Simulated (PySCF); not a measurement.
B(Cl)2(Et) (C2H5BCl2), SMILES CCB(Cl)Cl. Atoms are numbered in the order given.

```xyz
10

B      0.1114     0.1786     0.0000
Cl    -1.6149    -0.1327     0.0000
Cl     0.6363     1.8556     0.0000
C      1.1662    -0.9731     0.0000
C      0.6499    -2.4046     0.0000
H      1.8269    -0.7857    -0.8680
H      1.8269    -0.7857     0.8680
H      0.0266    -2.6065     0.8841
H      0.0266    -2.6065    -0.8841
H      1.4761    -3.1310     0.0000
```
Charge 0, spin multiplicity 1.

The structure is a stationary point at PBE0-D3(BJ)/def2-SVP. Other conformers were not sampled.

Two levels are set side by side: PBE/pcSseg-1 (PySCF) and KT2/pcSseg-1 (PySCF). GIAO shifts against BF3 (¹¹B), HCl (³⁵Cl), TMS (¹H), TMS (¹³C) at the same level; non-relativistic, no solvent, atoms listed together averaged. Without spin–orbit terms, shifts of atoms bonded to Cl or Br come out too high at both levels. Differences are taken from unrounded values.

```
quantity                     KT2   PBE  PBE minus KT2
--------------------------  ----  ----  -------------
δ(¹¹B) of B1 (ppm)          50.8  55.1            4.3
δ(¹³C) of C4 (ppm)          27.6  28.5            0.9
δ(¹³C) of C5 (ppm)          13.0  13.0            0.0
δ(¹H) of H6, H7 (ppm)       1.81  1.86           0.05
δ(¹H) of H8, H9, H10 (ppm)  1.35  1.37           0.01
```

Rough cost on one machine, each run with all the roots and properties that it gave: KT2 against PBE within a factor of 2.
